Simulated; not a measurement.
Relaxation path of C2H8AlN (intended: SMILES C[CH2][AlH][NH2]) (torsions set: C1-C2-Al3-N4 = 180 deg, H5-C1-C2-Al3 = -120 deg, C2-Al3-N4-H11 = 120 deg). Calculation: PBE0/def2-TZVP, restricted.

SMILES: C[CH2][AlH][NH2]
```xyz
12

C     -1.6087     1.1218     0.0414
C     -0.6340     0.2254    -0.7093
Al     0.8262    -0.4300     0.4908
N      2.1872    -1.5768    -0.2032
H     -2.6262     0.6792     0.0001
H     -1.6415     2.1304    -0.4231
H     -1.3054     1.2153     1.1060
H     -1.1755    -0.6525    -1.1204
H     -0.1766     0.7916    -1.5477
H      0.8511     0.0032     2.0271
H      3.0968    -1.0821    -0.0668
H      2.2065    -2.4254     0.4052
```
Charge 0, spin multiplicity 1.

Energy above the end point at the optimiser's evaluations (trial steps that it rejected included):

```
evaluation | kcal/mol
        1 | ############################## 18.30
        2 | ####################### 13.86
        3 | #################### 12.30
        4 | ################## 11.00
        5 | ############## 8.76
        6 | ########### 6.71
        7 | ####### 4.25
        8 | ##### 3.23
        9 | ### 1.60
       10 | ## 1.36
       11 |  0.28
       12 |  0.13
       13 |  0.01
       14 |  0.01
       15 |  0.00
       16 |  0.00
```

Distances along the way (Å):

```json
[
 {"evaluation": "1", "Al3–N4": "1.91", "C2–Al3": "2.00", "N4–H11": "1.04"},
 {"evaluation": "4", "Al3–N4": "1.80", "C2–Al3": "1.95", "N4–H11": "1.04"},
 {"evaluation": "7", "Al3–N4": "1.77", "C2–Al3": "1.95", "N4–H11": "1.02"},
 {"evaluation": "10", "Al3–N4": "1.76", "C2–Al3": "1.96", "N4–H11": "1.01"},
 {"evaluation": "13", "Al3–N4": "1.77", "C2–Al3": "1.96", "N4–H11": "1.01"},
 {"evaluation": "16", "Al3–N4": "1.77", "C2–Al3": "1.96", "N4–H11": "1.01"}
]
```

Outcome: the intended bonds are there; not proven a minimum (small imaginary modes left: 11i cm⁻¹) (C1). Another start of this set ends 0.31 kcal/mol lower at this level (same bonds; that end against this one: another conformation, C–C–Al–N torsions 0° against 171°; Cs).
